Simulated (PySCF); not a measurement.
## Substituent effects on chemical shifts

Parent skeleton `[SiH3:1][GeH3:2]`; one hydrogen on atom 2 is replaced by X. Hydrogens on one atom are averaged.

In vacuum, one computed conformer, non-relativistic, equivalent nuclei averaged. Shielding tensors at PBE0/pcSseg-1 (GIAO); PBE0-D3(BJ)/def2-SVP geometry; PySCF 2.14.0 with density-fitted response routines.

Scale: TMS for 29Si (351.99 ppm), 1H (31.27 ppm); 73Ge (1330.28 ppm) vs GeMe4 (reference shieldings calculated alike).

Parent (X = H): Si1 -102.0, Ge2 -347.4, H(Si1) 3.68, H(Ge2) 3.54 ppm. Effects are Δδ = δ(X) − δ(H), positive for deshielding.

(1) Give Δδ (ppm) for X = CH2CF3, allyl, cPent.

(2) Which position responds most, and to which substituents?

Answers

(1) 
```
     X                     SMILES   Si1     Ge2  H(Si1)  H(Ge2)
CH2CF3  FC(F)(F)[CH2][GeH2][SiH3]  +2.6  +102.1   +0.04   +0.39
 allyl       C=C[CH2][GeH2][SiH3]  -3.6  +122.4   -0.05   +0.33
 cPent     [SiH3][GeH2][CH]1CCCC1  -1.5  +126.2   -0.08   +0.18
```

(2) Ge2: from +102.1 ppm with CH2CF3 to +126.2 ppm with cPent.

Time and hardware: 4 timed runs behind this (PBE0/pcSseg-1 NMR shielding; inputs of 8 to 21 atoms) took 11 to 88 s of wall time each, on one thread of Arm Neoverse N1 or Arm Neoverse V1 (where recorded). Some hosts were shared with other jobs, which can slow a run.
